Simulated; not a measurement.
All-electron atom: the calcium ion Ca3+ in [Ne] 3s2 3p5 (the NIST ground configuration).

Calculated with a radial shooting solver on a logarithmic mesh with Libxc functionals: non-relativistic Kohn-Sham, Wu-Cohen GGA, spin-polarised, spherical densities, point nucleus; open shells are filled with parallel spins first.

Energy parts (hartree):
| part | energy |
|---|---|
| total | -674.49411 |
| kinetic | 673.87775 |
| electron-nucleus | -1576.35378 |
| Hartree | 262.52424 |
| exchange-correlation | -34.54233 |

Orbitals (lengths in bohr, moments of r in powers of bohr; <r^-3> diverges for s and p1/2; r(max) is where P^2 peaks):
orbital  occ.  eigenvalue (hartree)   r(max)      <r>  <r^-3>
1s up       1             -145.6375  0.05083  0.07741       -
1s down     1             -145.6257  0.05083  0.07741       -
2s up       1             -16.39116   0.3022   0.3669       -
2s down     1             -16.38038   0.3022   0.3668       -
2p up       3             -13.61017   0.2472   0.3284   183.6
2p down     3             -13.59568   0.2473   0.3284   183.5
3s up       1              -2.91822   0.9863    1.128       -
3s down     1              -2.86630   0.9866    1.131       -
3p up       3              -2.21466    1.025    1.203   21.47
3p down     2              -2.16498    1.027    1.209   21.34

The highest occupied level is 3p down at -58.912 eV. The electron density at the nucleus is 5321 e/bohr^3. Summed over all electrons, <r^2> = 12.54 bohr^2, which gives a Langevin (diamagnetic) susceptibility term of -9.93 x 10^-6 cm^3/mol. For comparison, the ionisation energy in NIST's Atomic Spectra Database is 67.273 eV (semi-empirical). In exact Kohn-Sham theory the highest level is minus the ionisation energy, but local and semilocal functionals leave it too shallow, through self-interaction and a potential that decays too fast; potentials with the right tail come closer.

Time and hardware: the run behind this took 0.11 s (wall time) on one thread (processor not recorded).
